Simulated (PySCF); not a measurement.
Species: C5H4FN3.
Bonds: C1–C2 (double), C2–C3, C3–N4 (aromatic), N4–C5 (aromatic), C5–N6 (aromatic), N6–C7 (aromatic), C7–F8, C7–N9 (aromatic), C3–N9 (aromatic). Hydrogens: H10, H11 on C1; H12 on C2; H13 on C5.

Computed geometry: GFN2-xTB, gas phase.

Problem. List the bond lengths, angles and torsions at this level.

Solution. 
```json
{"bond": "C1=C2", "length (bohr)": "2.511", "order": "double"}
{"bond": "C2–C3", "length (bohr)": "2.743", "order": "single"}
{"bond": "C3–N4", "length (bohr)": "2.523", "order": "aromatic"}
{"bond": "N4–C5", "length (bohr)": "2.485", "order": "aromatic"}
{"bond": "C5–N6", "length (bohr)": "2.502", "order": "aromatic"}
{"bond": "N6–C7", "length (bohr)": "2.491", "order": "aromatic"}
{"bond": "C7–F8", "length (bohr)": "2.498", "order": "single"}
{"bond": "C7–N9", "length (bohr)": "2.474", "order": "aromatic"}
{"bond": "C3–N9", "length (bohr)": "2.526", "order": "aromatic"}
{"bond": "C1–H10", "length (bohr)": "2.034", "order": "single"}
{"bond": "C1–H11", "length (bohr)": "2.035", "order": "single"}
{"bond": "C2–H12", "length (bohr)": "2.040", "order": "single"}
{"bond": "C5–H13", "length (bohr)": "2.045", "order": "single"}
```

Orders are formal, as drawn. A selection of angles:
```json
{"angle": "C2–C1–H10", "degrees": "121.8"}
{"angle": "C2–C1–H11", "degrees": "120.5"}
{"angle": "H10–C1–H11", "degrees": "117.7"}
{"angle": "C1–C2–C3", "degrees": "122.6"}
{"angle": "C1–C2–H12", "degrees": "122.9"}
{"angle": "C3–C2–H12", "degrees": "114.6"}
{"angle": "C2–C3–N4", "degrees": "117.6"}
{"angle": "C2–C3–N9", "degrees": "119.2"}
{"angle": "N4–C3–N9", "degrees": "123.1"}
{"angle": "C3–N4–C5", "degrees": "116.0"}
{"angle": "N4–C5–N6", "degrees": "125.4"}
{"angle": "N4–C5–H13", "degrees": "117.7"}
{"angle": "N6–C5–H13", "degrees": "116.9"}
{"angle": "C5–N6–C7", "degrees": "113.5"}
{"angle": "N6–C7–F8", "degrees": "116.4"}
{"angle": "N6–C7–N9", "degrees": "127.2"}
{"angle": "F8–C7–N9", "degrees": "116.4"}
{"angle": "C3–N9–C7", "degrees": "114.7"}
```

Dihedral angles: C1–C2–C3–N4 180° (antiperiplanar).

The 2 C–C bonds span 1.329 Å (C1=C2, drawn double) to 1.451 Å (C2–C3, drawn single), a spread of 0.122 Å. The 6 C–N bonds span 1.309 Å (C7–N9, aromatic) to 1.337 Å (C3–N9, aromatic), a spread of 0.028 Å. The 9 heavy atoms lie in one plane (0.001 Å rms). Of the pairs four or more bonds apart, N9···H11 is among the closest relative to their van der Waals radii: 2.50 Å, 91 % of the sum of Bondi's values. The 6-membered ring C3–N4–C5–N6–C7–N9 has internal angles of 113.5° to 127.2° (sum 720°, against 720° for a flat polygon); it is planar, 0.00 Å rms from its mean plane, widest ring torsion 0°.

Point group: Cs (tolerance 0.08 Å). No GFN2-xTB frequencies stand behind this structure, so it isn't proved a minimum. The numbers are those of one conformer.

The TDDFT B3LYP/def2-SVPD run behind this (13 atoms in its input) took 44 s on one thread of Arm Neoverse V2, with a peak memory of 0.81 GiB. The host was shared with other jobs, which can slow a run.
